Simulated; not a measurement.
# Molecular dynamics of CH₉NSSi₂

Input file:

```yaml
crystal:
  periodic: [false, false, false]
  atoms:
    - { symbol: "N", position_ang: [-0.650469, 2.145069, 0.987237] }
    - { symbol: C, position_ang: [-0.981823, 0.825538, 0.335824] }
    - { symbol: Si, position_ang: [0.520187, -0.313967, 0.489441] }
    - { symbol: Si, position_ang: [0.190938, -2.238896, -0.629685] }
    - { symbol: S, position_ang: [2.204795, 0.805605, -0.172655] }
    - { symbol: H, position_ang: [0.242129, 2.457469, 0.51065] }
    - { symbol: H, position_ang: [-1.361606, 2.834836, 0.621356] }
    - { symbol: H, position_ang: [-1.845264, 0.391053, 0.8636] }
    - { symbol: H, position_ang: [-1.279133, 0.927894, -0.72534] }
    - { symbol: H, position_ang: [0.749794, -0.573734, 1.89209] }
    - { symbol: H, position_ang: [0.064691, -1.990903, -2.046195] }
    - { symbol: H, position_ang: [1.292328, -3.150654, -0.434745] }
    - { symbol: H, position_ang: [-1.017837, -2.889192, -0.182563] }
    - { symbol: H, position_ang: [1.858269, 0.740683, -1.480213] }
basis:
  gaussian: { orbitals: STO-3G }
hamiltonian:
  xc: pbe0
  dispersion: d4
md:
  timestep: 0.5
  n_steps: 301
  ensemble: nve
  temperature: 1000.0
  initial_velocities: maxwell_boltzmann
  seed: 62176
scf:
  lower_state_search: "off"
```

Command:

```bash
$ dft run input.yaml --threads 1 --pin off --max-ram 2048MiB --backend cpu --events-out ev --progress --plain --runs-dir out
```

It starts from a relaxed structure.

Output, in part (step lines, the closing report, with atoms numbered from 0):

```
md step     0: t =     0.00 fs  T =  1000.0 K  F+E_penalty+E_count = -28917.31447546 eV  E_kin = 1.551120 eV  conserved = -28915.76335548 eV  (12 SCF iters)
[... lines left out ...]
Total energy: -28916.18726292 eV, -1062.6502818167 hartree
Atom 0 at    -0.826871     1.971630     1.119254 Å, force    -0.415998     2.453614     1.605918 eV/Å
Atom 1 at    -0.875199     0.945672     0.093891 Å, force    -1.520804    -4.324230     0.543786 eV/Å
Atom 2 at     0.588076    -0.255828     0.506792 Å, force     0.255991    -0.822059    -1.563649 eV/Å
Atom 3 at     0.124887    -2.246991    -0.577105 Å, force    -0.127369     1.086182     3.283029 eV/Å
Atom 4 at     2.262587     0.775193    -0.214061 Å, force     1.456769     0.386480     0.658306 eV/Å
Atom 5 at    -0.247066     2.792330     0.776245 Å, force     0.232903    -0.739269    -0.083032 eV/Å
Atom 6 at    -1.759585     2.456178     1.201327 Å, force    -0.270117    -0.352768    -0.137246 eV/Å
Atom 7 at    -1.816631     0.208178     0.258945 Å, force     2.042188     2.645970    -0.681555 eV/Å
Atom 8 at    -0.826111     1.311659    -0.948244 Å, force    -0.281632    -0.271167    -0.098768 eV/Å
Atom 9 at     0.896481    -0.572462     1.903852 Å, force    -0.515199     0.481770    -0.327469 eV/Å
Atom 10 at     0.226232    -2.212410    -1.939153 Å, force    -0.039665     0.289251    -2.356618 eV/Å
Atom 11 at     0.926294    -3.417864    -0.181275 Å, force    -0.773416     0.502521     0.194394 eV/Å
Atom 12 at    -1.280552    -2.147415    -0.149781 Å, force     0.407406    -1.244771    -0.511675 eV/Å
Atom 13 at     1.875755     0.880796    -1.486462 Å, force    -0.451058    -0.091523    -0.525422 eV/Å
Dipole moment:    -0.336732     0.011458    -0.281499 e Å
```

The steps, from the saved trajectory:

```tsv
time (fs)	T (K)	potential energy less start (eV)	conserved less start (meV/atom)
0.0	1000	0.000	0.00
5.0	588	0.643	0.30
10.0	519	0.749	0.24
15.0	623	0.589	0.30
20.0	555	0.694	0.26
25.0	643	0.557	0.20
30.0	716	0.443	0.22
35.0	461	0.841	0.41
40.0	435	0.882	0.41
45.0	469	0.829	0.41
50.0	540	0.719	0.32
55.0	652	0.544	0.38
60.0	552	0.701	0.43
65.0	337	1.037	0.61
70.0	487	0.804	0.52
75.0	476	0.820	0.55
80.0	471	0.827	0.46
85.0	473	0.826	0.65
90.0	400	0.939	0.62
95.0	269	1.145	0.74
100.0	395	0.946	0.53
105.0	494	0.793	0.63
110.0	515	0.760	0.60
115.0	414	0.921	0.83
120.0	333	1.045	0.71
125.0	420	0.911	0.81
130.0	579	0.662	0.61
135.0	467	0.837	0.76
140.0	401	0.938	0.68
145.0	452	0.861	0.80
150.0	290	1.110	0.66
```

The run went to its last step. The conserved energy stayed within 0.9 meV per atom of its start (net change 0.68 meV per atom), so the integration is sound. The temperature averaged 0.49 of the 1000 K drawn at the start: a run that starts near a minimum puts about half its kinetic energy into the potential. A run of 0.15 ps of so small a system gives no equilibrium averages. Limits of this set-up: minimal basis.

The same pairs are bonded in the first frame and the last. Pairs count as bonded within 1.25 times the sum of covalent radii (0.12 Å more for H–H).

Last frame:

```xyz
14
Properties=species:S:1:pos:R:3
N -0.827 1.972 1.119
C -0.875 0.946 0.094
Si 0.588 -0.256 0.507
Si 0.125 -2.247 -0.577
S 2.263 0.775 -0.214
H -0.247 2.792 0.776
H -1.760 2.456 1.201
H -1.817 0.208 0.259
H -0.826 1.312 -0.948
H 0.896 -0.573 1.904
H 0.226 -2.212 -1.939
H 0.926 -3.418 -0.181
H -1.281 -2.147 -0.150
H 1.876 0.881 -1.486
```

Time of the run: 13 min on 1 thread of Arm Neoverse V1, with other jobs on the host, peak memory 0.11 GiB.
